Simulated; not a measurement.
Born–Oppenheimer molecular dynamics of CH8BNSi (12 atoms, charge 0, multiplicity 1). It starts from a relaxed structure.

Computed with RKS PBE0-D4/STO-3G.

```yaml
ensemble: NVT, Langevin thermostat
time_step: 1 fs
steps_asked: 100
set_temperature: 300 K
friction: 0.05 /fs
seed: 67354
```

Frames 2 fs apart, positions in Å, forces in eV/Å.

Velocities at 50.0 fs (Å/ps):

```
B 1.79 -0.81 -5.79
N 4.19 0.82 -0.45
C 5.99 -0.96 1.57
Si 5.76 1.68 1.53
H -10.64 1.76 2.40
H -8.03 -2.76 -16.19
H 0.30 13.45 8.59
H 24.07 12.69 2.31
H 39.85 6.77 -3.37
H 13.36 -6.83 0.41
H 14.06 -10.47 -2.37
H 0.13 5.88 -4.25
```

```xyz
12
Properties=species:S:1:pos:R:3:forces:R:3 time_fs=50.0 energy_less_start_eV=0.433 T=198
B 1.006 0.837 1.067 -2.02 2.13 1.47
N 0.232 0.169 0.161 -0.62 -0.43 -0.74
C -1.241 -0.047 0.292 1.48 -2.14 1.57
Si 0.856 -0.591 -1.284 0.87 -0.43 -1.83
H 2.143 1.004 0.944 0.45 -0.24 -0.05
H 0.325 1.449 1.879 1.32 -0.86 -0.39
H -1.631 0.483 1.155 -0.19 0.13 0.54
H -1.756 0.272 -0.574 -1.01 0.69 -1.80
H -1.384 -1.170 0.398 -0.33 1.30 0.08
H 0.623 -2.034 -1.227 -0.29 0.49 -0.19
H 2.273 -0.403 -1.245 0.34 0.05 -0.02
H 0.385 0.040 -2.568 0.01 -0.67 1.35
12
Properties=species:S:1:pos:R:3:forces:R:3 time_fs=52.0 energy_less_start_eV=0.386 T=253
B 1.007 0.839 1.054 -1.79 1.85 1.24
N 0.236 0.170 0.160 -0.20 -0.52 -0.92
C -1.228 -0.052 0.297 0.76 0.67 0.42
Si 0.868 -0.589 -1.282 1.23 -0.74 -1.60
H 2.131 1.004 0.948 0.96 -0.19 -0.16
H 0.343 1.435 1.839 0.80 -0.37 0.30
H -1.615 0.508 1.169 0.01 -0.44 -0.12
H -1.725 0.303 -0.610 -0.45 -0.03 -0.29
H -1.318 -1.136 0.389 -0.95 -0.39 0.27
H 0.645 -2.039 -1.229 -0.36 0.62 -0.19
H 2.299 -0.429 -1.248 0.05 0.12 0.01
H 0.399 0.050 -2.545 -0.07 -0.58 1.04
12
Properties=species:S:1:pos:R:3:forces:R:3 time_fs=54.0 energy_less_start_eV=0.425 T=202
B 1.009 0.844 1.045 -0.30 1.15 0.43
N 0.239 0.171 0.158 0.28 -0.50 -0.91
C -1.216 -0.059 0.302 0.23 2.21 -1.50
Si 0.882 -0.587 -1.279 1.63 -0.80 -0.78
H 2.147 1.004 0.950 0.48 -0.25 -0.21
H 0.390 1.404 1.820 -0.13 0.44 1.31
H -1.592 0.506 1.171 -0.18 -0.40 -0.05
H -1.707 0.317 -0.658 0.12 -0.66 1.35
H -1.283 -1.123 0.381 -1.21 -1.43 0.38
H 0.652 -2.019 -1.234 -0.46 0.21 -0.19
H 2.322 -0.461 -1.266 -0.10 0.20 0.07
H 0.411 0.057 -2.485 -0.36 -0.17 0.09
12
Properties=species:S:1:pos:R:3:forces:R:3 time_fs=56.0 energy_less_start_eV=0.345 T=250
B 1.008 0.853 1.038 1.05 0.96 0.44
N 0.244 0.169 0.155 0.34 -0.39 -0.78
C -1.207 -0.057 0.300 -0.15 0.61 -1.36
Si 0.899 -0.584 -1.276 1.76 -1.00 -0.05
H 2.181 0.999 0.955 -0.53 -0.31 -0.24
H 0.426 1.386 1.850 -0.38 0.57 1.34
H -1.578 0.494 1.178 -0.20 -0.30 -0.07
H -1.706 0.316 -0.657 0.15 -0.56 1.34
H -1.312 -1.153 0.376 -0.84 0.06 0.24
H 0.642 -1.993 -1.229 -0.52 -0.24 -0.19
H 2.339 -0.500 -1.288 -0.01 0.29 0.15
H 0.426 0.047 -2.442 -0.67 0.31 -0.82
12
Properties=species:S:1:pos:R:3:forces:R:3 time_fs=58.0 energy_less_start_eV=0.272 T=345
B 1.011 0.864 1.034 0.69 1.62 2.21
N 0.253 0.166 0.150 0.11 -0.13 -0.40
C -1.201 -0.057 0.295 -0.10 -0.96 -0.37
Si 0.918 -0.578 -1.274 1.15 -0.73 -0.21
H 2.210 0.985 0.973 -1.12 -0.27 -0.35
H 0.434 1.404 1.942 0.53 -0.45 -0.57
H -1.565 0.477 1.178 -0.22 -0.05 0.20
H -1.722 0.309 -0.614 -0.13 -0.10 0.27
H -1.368 -1.173 0.382 -0.25 1.10 0.08
H 0.633 -1.962 -1.221 -0.61 -0.79 -0.20
H 2.340 -0.536 -1.306 0.55 0.41 0.19
H 0.431 0.051 -2.434 -0.62 0.35 -0.86
12
Properties=species:S:1:pos:R:3:forces:R:3 time_fs=60.0 energy_less_start_eV=0.284 T=345
B 1.014 0.881 1.039 0.19 1.36 2.92
N 0.265 0.162 0.146 -0.21 0.30 0.30
C -1.195 -0.057 0.288 0.04 -0.94 0.69
Si 0.939 -0.572 -1.270 0.22 -0.16 -1.50
H 2.213 0.969 0.986 -1.01 -0.11 -0.43
H 0.461 1.409 2.027 0.78 -0.86 -1.68
H -1.566 0.458 1.177 -0.09 0.19 0.23
H -1.737 0.291 -0.580 -0.43 0.49 -0.78
H -1.437 -1.145 0.388 0.28 0.48 0.04
H 0.601 -1.941 -1.214 -0.53 -0.90 -0.23
H 2.353 -0.548 -1.306 0.76 0.39 0.18
H 0.412 0.083 -2.460 -0.01 -0.25 0.26
12
Properties=species:S:1:pos:R:3:forces:R:3 time_fs=62.0 energy_less_start_eV=0.277 T=324
B 1.015 0.903 1.051 -0.57 0.33 1.88
N 0.277 0.162 0.142 -0.37 0.76 1.11
C -1.186 -0.056 0.282 -0.33 -0.43 0.54
Si 0.958 -0.567 -1.268 0.23 -0.56 -2.37
H 2.179 0.968 0.962 0.03 0.09 -0.40
H 0.511 1.398 2.048 0.33 -0.56 -1.33
H -1.568 0.415 1.187 -0.01 0.63 0.18
H -1.750 0.277 -0.584 -0.20 0.77 -0.59
H -1.497 -1.104 0.384 0.67 -0.58 0.01
H 0.555 -1.951 -1.202 -0.14 -0.06 -0.30
H 2.406 -0.556 -1.296 -0.17 0.32 0.16
H 0.394 0.108 -2.491 0.52 -0.71 1.12
12
Properties=species:S:1:pos:R:3:forces:R:3 time_fs=64.0 energy_less_start_eV=0.353 T=308
B 1.010 0.921 1.070 0.14 -1.01 -0.50
N 0.292 0.167 0.139 -0.81 1.03 1.72
C -1.181 -0.057 0.277 -0.72 -0.55 0.41
Si 0.977 -0.565 -1.269 0.25 -1.60 -2.20
H 2.160 0.985 0.916 0.28 0.23 -0.19
H 0.556 1.360 2.034 -0.57 0.28 0.29
H -1.588 0.374 1.195 0.21 0.94 -0.01
H -1.752 0.272 -0.599 0.06 0.75 -0.20
H -1.530 -1.095 0.389 1.02 -0.69 -0.21
H 0.511 -1.981 -1.187 0.39 1.02 -0.36
H 2.450 -0.552 -1.296 -0.79 0.23 0.16
H 0.405 0.095 -2.495 0.54 -0.63 1.09
12
Properties=species:S:1:pos:R:3:forces:R:3 time_fs=66.0 energy_less_start_eV=0.402 T=290
B 1.007 0.934 1.085 1.29 -1.82 -2.58
N 0.301 0.171 0.138 -0.81 1.20 2.09
C -1.176 -0.062 0.273 -0.89 -0.81 0.19
Si 0.997 -0.567 -1.270 -0.11 -2.53 -0.54
H 2.168 1.025 0.872 -0.37 0.21 0.14
H 0.572 1.333 2.026 -1.16 0.86 1.63
H -1.602 0.372 1.181 0.31 0.93 0.11
H -1.748 0.280 -0.604 0.20 0.56 -0.07
H -1.535 -1.110 0.388 1.18 -0.24 -0.31
H 0.474 -1.981 -1.177 0.71 1.29 -0.40
H 2.447 -0.544 -1.301 -0.27 0.14 0.17
H 0.442 0.055 -2.432 -0.10 0.19 -0.43
12
Properties=species:S:1:pos:R:3:forces:R:3 time_fs=68.0 energy_less_start_eV=0.338 T=450
B 1.011 0.928 1.086 0.43 -0.75 -1.07
N 0.304 0.178 0.139 -0.70 0.90 1.41
C -1.176 -0.068 0.263 -0.68 -0.25 1.57
Si 1.018 -0.573 -1.272 -0.41 -2.33 1.61
H 2.158 1.076 0.833 -0.34 0.09 0.34
H 0.531 1.332 2.062 -0.26 0.18 0.13
H -1.587 0.418 1.192 0.58 0.01 -0.94
H -1.750 0.286 -0.604 0.16 0.33 -0.22
H -1.477 -1.138 0.395 0.80 0.23 -0.31
H 0.456 -1.926 -1.164 0.59 0.34 -0.39
H 2.432 -0.540 -1.300 0.73 0.07 0.16
H 0.480 0.020 -2.370 -0.92 1.18 -2.31
12
Properties=species:S:1:pos:R:3:forces:R:3 time_fs=70.0 energy_less_start_eV=0.343 T=496
B 1.015 0.916 1.080 -1.11 0.70 1.15
N 0.302 0.188 0.142 -0.40 0.33 0.27
C -1.179 -0.078 0.257 0.22 1.32 1.57
Si 1.039 -0.583 -1.271 -0.88 -0.07 1.09
H 2.127 1.139 0.805 0.24 -0.02 0.34
H 0.472 1.347 2.108 0.85 -0.64 -1.62
H -1.533 0.481 1.185 0.22 -0.81 -1.26
H -1.744 0.300 -0.626 0.30 -0.21 0.25
H -1.369 -1.153 0.398 -0.12 -0.13 -0.13
H 0.463 -1.866 -1.166 0.13 -1.18 -0.26
H 2.441 -0.514 -1.280 1.06 -0.04 0.15
H 0.499 0.015 -2.399 -0.51 0.77 -1.53
12
Properties=species:S:1:pos:R:3:forces:R:3 time_fs=72.0 energy_less_start_eV=0.458 T=413
B 1.013 0.903 1.081 -1.36 1.38 1.44
N 0.297 0.202 0.146 0.00 -0.36 -1.01
C -1.179 -0.086 0.252 1.21 1.51 0.43
Si 1.059 -0.593 -1.267 -1.62 2.11 -0.65
H 2.096 1.187 0.783 0.59 -0.12 0.38
H 0.446 1.342 2.093 0.98 -0.70 -1.48
H -1.465 0.515 1.138 -0.61 -0.78 -0.09
H -1.741 0.324 -0.629 0.40 -0.66 0.41
H -1.272 -1.172 0.379 -0.81 -0.06 0.04
H 0.474 -1.847 -1.170 -0.10 -1.90 -0.15
H 2.463 -0.480 -1.270 0.93 -0.16 0.18
H 0.499 0.029 -2.479 0.39 -0.26 0.50
```

Of the whole run (100 fs, mean temperature of the second half 316 K): A run of 0.1 ps of so small a system gives no equilibrium averages. Limits of this set-up: minimal basis.

Time of the run: 2 min on 1 thread of Arm Neoverse V2 (shared host), peak memory 0.19 GiB.
